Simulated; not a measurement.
Values are calculated unless marked as measured or tabulated.
The polonium ion Po70+, configuration [Ne] 3s2 3p2.

Level of theory: scalar-relativistic Kohn-Sham, PBE, spin-polarised, spherical densities, finite nucleus; open shells are filled with parallel spins first (spin-orbit coupling, left out, can overturn this in heavy ions); Fermi nuclear charge, rms radius 5.5628 fm (a radial shooting solver on a logarithmic mesh with Libxc functionals).

Energy parts (eV):
| part | energy |
|---|---|
| total | -436247.44 |
| kinetic | 515063.04 |
| electron-nucleus | -981606.19 |
| Hartree | 35275.18 |
| exchange-correlation | -4979.47 |

Orbitals (lengths in bohr, moments of r in powers of bohr; <r^-3> diverges for s and p1/2; r(90%) holds 90 % of the orbital's charge):
| orbital | occ. | eigenvalue (eV) | r(90%) | <r^-3> | <r> | <r^2> |
|---|---|---|---|---|---|---|
| 1s up | 1 | -99481.06 | 0.0285 | - | 0.01553 | 0.0003353 |
| 1s down | 1 | -99471.88 | 0.0285 | - | 0.01553 | 0.0003353 |
| 2s up | 1 | -22821.81 | 0.100 | - | 0.06468 | 0.004956 |
| 2s down | 1 | -22814.96 | 0.100 | - | 0.06466 | 0.004953 |
| 2p up | 3 | -20392.58 | 0.0958 | 33420 | 0.05882 | 0.004222 |
| 2p down | 3 | -20383.03 | 0.0957 | 33410 | 0.05882 | 0.004220 |
| 3s up | 1 | -9240.066 | 0.228 | - | 0.1565 | 0.02795 |
| 3s down | 1 | -9207.847 | 0.228 | - | 0.1566 | 0.02799 |
| 3p up | 2 | -8532.089 | 0.231 | 9476 | 0.1555 | 0.02798 |
| 3p down | 0 | -8500.246 | 0.231 | 9473 | 0.1556 | 0.02803 |
| 3d up | 0 | -7995.336 | 0.209 | 1176 | 0.1378 | 0.02185 |
| 3d down | 0 | -7969.138 | 0.209 | 1180 | 0.1377 | 0.02182 |
| 4s up | 0 | -4924.664 | 0.411 | - | 0.2915 | 0.09573 |
| 4s down | 0 | -4912.280 | 0.411 | - | 0.2918 | 0.09596 |

The highest occupied level is 3p up at -8532.1 eV. For comparison, the ionisation energy in NIST's Atomic Spectra Database is 9050 eV (theoretical). In exact Kohn-Sham theory the highest level is minus the ionisation energy; the functional's error, spin-orbit coupling or QED terms that a run lacks, the filling of open shells and the uncertainty of a tabulated value can all part the two. Summed over all electrons, <r^2> = 0.1478 bohr^2, which gives a Langevin (diamagnetic) susceptibility term of -0.117 x 10^-6 cm^3/mol. The spin density at the nucleus is -143.8 e/bohr^3 (1s -208.2, 2s 13.6, 3s 50.7). Spin moment in Bohr magnetons: 2. The electron density at the nucleus is 3.486e+06 e/bohr^3 (large components only). The density falls to 0.001 e/bohr^3 at r = 0.48 bohr.

The calculation behind this took 0.12 s on one thread (processor not recorded).
